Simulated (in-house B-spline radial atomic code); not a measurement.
Ionisation energies along the 4-electron series, configuration [He] 2s2, as differences of self-consistent energies. NIST's values go from ground level to ground level; the uncertainty of those that are theory runs from under 0.1 % in few-electron ions to several per cent in heavy many-electron ones. Computed with a radial B-spline atomic code at the basis-set limit: non-relativistic Hartree-Fock, average of the configuration, point nuclei.

This level leaves out relativity, spin-orbit splitting included, which matters for heavy ions.

```tsv
ion	configuration after	ionisation energy (eV)	IE/(q+1)² (eV)	-ε less Coulomb ΔSCF (eV)	tabulated value (eV)	tabulated kind	computed minus tabulated (eV)
Pa87+	[He] 2s1	26822.0	3.4636	0.27996	31520	tabulated theory	-4698
U88+	[He] 2s1	27429.6	3.4629	0.27995	32400	tabulated theory	-4970
Np89+	[He] 2s1	?	?	?	?	tabulated theory	?
Pu90+	[He] 2s1	28665.1	3.4615	0.27993	34100	tabulated theory	-5435
Am91+	[He] 2s1	29293.0	3.4609	0.27992	35100	tabulated theory	-5807
Cm92+	[He] 2s1	29927.8	3.4603	0.27991	36000	tabulated theory	-6072
Bk93+	[He] 2s1	30569.3	3.4596	0.2799	37000	tabulated theory	-6431
Cf94+	[He] 2s1	31217.7	3.459	0.27989	37900	tabulated theory	-6682
Es95+	[He] 2s1	?	?	?	?	tabulated theory	?
Fm96+	[He] 2s1	?	?	?	?	tabulated theory	?
Md97+	[He] 2s1	33203.6	3.4573	0.27986	41000	tabulated theory	-7796
```

**Question.** Fill in the row of Np89+.

**Answer.** ionisation energy (eV): 28043.9; IE/(q+1)² (eV): 3.4622; -ε less Coulomb ΔSCF (eV): 0.27994; tabulated value (eV): 33300; computed minus tabulated (eV): -5256.

**Question.** Fill in the row of Es95+.

**Answer.** ionisation energy (eV): 31872.8; IE/(q+1)² (eV): 3.4584; -ε less Coulomb ΔSCF (eV): 0.27988; tabulated value (eV): 38900; computed minus tabulated (eV): -7027.

**Question.** Fill in the row of Fm96+.

**Answer.** ionisation energy (eV): 32534.8; IE/(q+1)² (eV): 3.4578; -ε less Coulomb ΔSCF (eV): 0.27987; tabulated value (eV): 40000; computed minus tabulated (eV): -7465.

Run times: 22 timed runs behind this needed 0.01 to 0.05 s of wall time each (median 0.02 s), on one thread (processor not recorded).
